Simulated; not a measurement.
Two structures of CH$_{9}$BFN, singlet, reached by relaxing down either side of one saddle point (PBE0-D4/def2-TZVP). Energies are electronic, without zero-point energy. Basis: def2-TZVPP and def2-QZVPP; cores frozen in the correlated methods. Extrapolation: Hartree–Fock as exp(−7.88 √X), correlation as X^−2.97. First:

```xyz
13
angstrom
B -1.1912 -0.0920 -0.3176
C -0.4557 -1.4862 -0.5932
H -2.3982 -0.1216 -0.3296
H -0.7535 0.8436 -0.9930
H 0.2828 0.7938 1.0277
F -0.8151 0.3378 1.1720
H 1.1667 1.2809 -0.3692
N 1.3375 1.2335 0.6352
H -0.6821 -1.8272 -1.6097
H 0.6417 -1.4491 -0.5241
H -0.7913 -2.2755 0.0877
H 2.1097 0.6045 0.8214
H 1.5487 2.1577 0.9926
```

Second:

B1  (-1.193, 1.176, 0.572)
C2  (0.580, -1.966, -0.725)
H3  (-1.662, 0.945, -0.526)
H4  (-1.532, 2.240, 1.054)
H5  (0.911, 1.505, 1.186)
F6  (-1.273, 0.099, 1.462)
H7  (1.608, -1.770, -0.414)
N8  (0.429, 1.330, 0.309)
H9  (0.338, -1.385, -1.616)
H10  (0.489, -3.025, -0.964)
H11  (-0.115, -1.716, 0.077)
H12  (0.798, 0.470, -0.090)
H13  (0.622, 2.096, -0.327)
(Å)

Which bonds change from the first to the second?

CH₅BF ([CH3][BH2][F]) + NH₄ → BNH₅F ([NH3][BH2][F]) + CH₄; bonds formed: B1–N8, C2–H7; bonds broken: B1–C2, H7–N8.

Give the saddle point's structure and its height above each. (Judge from chemistry; the value comes from the calculation.)

By the calculation: 16.78 kcal/mol above the first and 54.20 kcal/mol above the second (CCSD(T) at an estimated basis limit (MP2 extrapolated from triple and quadruple zeta, plus CCSD(T) − MP2 in triple zeta)).
```
13
angstrom
B -1.2736 0.1220 -0.0867
C -0.0859 -1.1533 -0.5895
H -2.2878 -0.4373 -0.4272
H -1.0473 1.1514 -0.7035
H 0.5790 1.2210 1.3014
F -1.2157 0.3241 1.3180
H 0.4878 0.0110 -0.0437
N 1.2301 0.9446 0.5689
H -0.5028 -1.2820 -1.5885
H 1.0002 -1.2720 -0.7329
H -0.3876 -1.9811 0.0522
H 2.0991 0.6196 0.9744
H 1.4048 1.7320 -0.0429
```

The search had been set up for a ligand exchange through a proton shuttle (forming B1–F6, H5–N8, C2–H7, breaking B1–C2, H5–F6, H7–N8); from that guess it ended on this step instead.

T1 diagnostic: at most 0.010.

Labels in which every atom is bracketed show which atoms are joined, not bond orders.

For scale, one of the runs: CCSD(T)/def2-TZVPP, 250 basis functions, launched by `dft run in.yaml --threads 4 --pin off --events-out ev --progress --plain --max-ram 9574MiB`. Time: 96 s of wall clock on 4 CPU threads of an Arm Neoverse V2; the host was shared. Peak host memory: 5.7 GiB.
